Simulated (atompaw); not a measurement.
Scattering properties, PAW (atompaw) potential for Nd (Z = 60)

- Element: Nd
- Generator: atompaw 4.2.0.5
- Type: PAW
- Functional: PBE
- Relativity: scalar-relativistic
- Frozen core: [Kr] 4d10
- Valence charge: 14
- Reference configuration: 4f4 5s2 5p6 5d0 6s1 6p1
- Partial waves: 5s (bound): rc 2.55 bohr; 6s (bound): rc 2.55 bohr; 5p (bound): rc 2.55 bohr; 6p (bound): rc 2.55 bohr; 5d (bound, empty): rc 2.45 bohr; 5d channel at 2.7 Ry: rc 2.45 bohr; 4f (bound): rc 1.50 bohr; 4f channel at 2.2 Ry: rc 1.50 bohr
- Local potential: bessel scheme, radius 2.10 bohr
- Core correction: smooth core density matched at 1.80 bohr
- Augmentation charge: sinc compensation charge, radius 2.45 bohr; PAW radius 2.55 bohr; waves and projectors: custom rrkj gramschmidtortho

The phase is arctan(r·u′/u) with u = r·R(r), unwrapped; energies in Ry, scanned from -5 to 5 Ry. A pole is an energy at which the radial function vanishes at the test radius. The pseudo phase is shifted by a multiple of π to meet the all-electron one at the reference energy, and phase errors are pseudo minus all-electron; the curves can meet again beyond the range given. Levels narrower than the energy grid can be missing from the lists of poles.

```csv
channel,radius (bohr),reference energy (Ry),"poles, all-electron","poles, pseudo",unbroken range about the reference energy with phases within 0.05 rad,phase error 1 Ry above the reference energy (rad)
s,2.56,-0.31,-2.80,-2.80,the whole range,+0.010
p,2.56,-0.13,-1.16,"-1.16, 3.65",below 1.4,-0.008
d,2.56,-0.21,1.36,1.36,below 4.2,-0.001
f,2.56,-0.22,"-0.10, 4.65","-0.10, 4.69",the whole range,+0.001
```

Phases in the s channel:

```json
{"E (Ry)": "-5.00", "all-electron": "1.341", "pseudo": "1.342"}
{"E (Ry)": "-4.52", "all-electron": "1.309", "pseudo": "1.310"}
{"E (Ry)": "-4.04", "all-electron": "1.247", "pseudo": "1.249"}
{"E (Ry)": "-3.56", "all-electron": "1.025", "pseudo": "1.027"}
{"E (Ry)": "-3.08", "all-electron": "-1.266", "pseudo": "-1.266"}
{"E (Ry)": "-2.60", "all-electron": "-1.644", "pseudo": "-1.643"}
{"E (Ry)": "-2.12", "all-electron": "-1.732", "pseudo": "-1.732"}
{"E (Ry)": "-1.64", "all-electron": "-1.789", "pseudo": "-1.789"}
{"E (Ry)": "-1.16", "all-electron": "-1.845", "pseudo": "-1.845"}
{"E (Ry)": "-0.68", "all-electron": "-1.916", "pseudo": "-1.916"}
{"E (Ry)": "-0.20", "all-electron": "-2.023", "pseudo": "-2.023"}
{"E (Ry)": "0.28", "all-electron": "-2.220", "pseudo": "-2.218"}
{"E (Ry)": "0.76", "all-electron": "-2.661", "pseudo": "-2.648"}
{"E (Ry)": "1.24", "all-electron": "-3.503", "pseudo": "-3.465"}
{"E (Ry)": "1.72", "all-electron": "-4.105", "pseudo": "-4.071"}
{"E (Ry)": "2.20", "all-electron": "-4.363", "pseudo": "-4.337"}
{"E (Ry)": "2.68", "all-electron": "-4.492", "pseudo": "-4.468"}
{"E (Ry)": "3.16", "all-electron": "-4.568", "pseudo": "-4.546"}
{"E (Ry)": "3.64", "all-electron": "-4.620", "pseudo": "-4.597"}
{"E (Ry)": "4.12", "all-electron": "-4.658", "pseudo": "-4.634"}
{"E (Ry)": "4.60", "all-electron": "-4.688", "pseudo": "-4.662"}
```

The atompaw run behind this took 34 s of wall time on one thread (processor not recorded).
